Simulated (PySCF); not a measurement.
Someone meant to run MP2/6-31G run with PySCF on C$_{2}$H$_{3}$O$_{2}$, doublet, at a GFN2-xTB geometry.

Here is a job for PySCF.
```python
from pyscf import gto, scf, mp

mol = gto.Mole()
mol.atom = '''
    C    -0.87928138    0.00351010    0.01564063
    O    -0.81883028   -1.01132689    0.65669977
    O     0.17084863    0.70015067   -0.44659388
    H    -1.80259150    0.51373746   -0.28852409
    C     1.41484609    0.28028668   -0.20613446
    H     1.57765462   -0.61886567    0.35962889
    H     2.19540180    0.89175727   -0.60898889
'''
mol.basis = '6-31g'
mol.spin = 1
mol.verbose = 3
mol.build()

mf = scf.UHF(mol)
mf.max_cycle = 2
mf.kernel()

pt = mp.MP2(mf)
pt.kernel()
print('E(MP2) = %.10f' % pt.e_tot)
```

The log (banner, timings and long lists left out):

```
SCF not converged.
SCF energy = -226.966895887037 after 2 cycles  <S^2> = 0.75290972  2S+1 = 2.0029076
E(UMP2) = -227.397267640597  E_corr = -0.430371753560172
E(SCS-UMP2) = -227.386496766831  E_corr = -0.419600879793933
E(MP2) = -227.3972676406
```

Question: Diagnose this run.

Answer: max_cycle is too small for the SCF. The run doesn't converge: `SCF not converged.`. Mend: leave the default of 50.
```diff
 mf = scf.UHF(mol)
-mf.max_cycle = 2
 mf.kernel()
```
The mended run converges to -227.44559 Eh.
